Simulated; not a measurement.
Results of a calculation; reference values are marked as such.
Polarisability of the radium ion Ra+, [Rn] 7s1, at imaginary frequency. Level of theory: non-relativistic Kohn-Sham, LB94 model potential, spin-unpolarised, spherical densities, point nucleus; relativity is left out, which matters for an element this heavy (a radial shooting solver on a logarithmic mesh with Libxc functionals). Response by self-consistent Sternheimer equations with the Hartree and adiabatic LDA kernel.

w (hartree),alpha1(iw) (bohr^3)
0.00266,110.9
0.0143,109.1
0.0360,100.5
0.0697,80.62
0.118,55.89
0.186,36.35
0.280,24.19
0.413,16.79
0.605,11.67
0.892,7.691
1.35,4.648
2.12,2.550
3.59,1.230
6.94,0.4585
17.5,0.1065

Static values: alpha1 = 111.0 bohr^3 (16.44 angstrom^3; uncoupled 164.8). C6 = 1230, triple-dipole C9 = 92050 atomic units. One-pole (London) frequency 4 C6 / (3 alpha1^2) = 0.133 hartree, against 0.379 for minus the highest occupied eigenvalue.

Run time: the run behind this took 0.95 s (wall time) on one thread (processor not recorded).
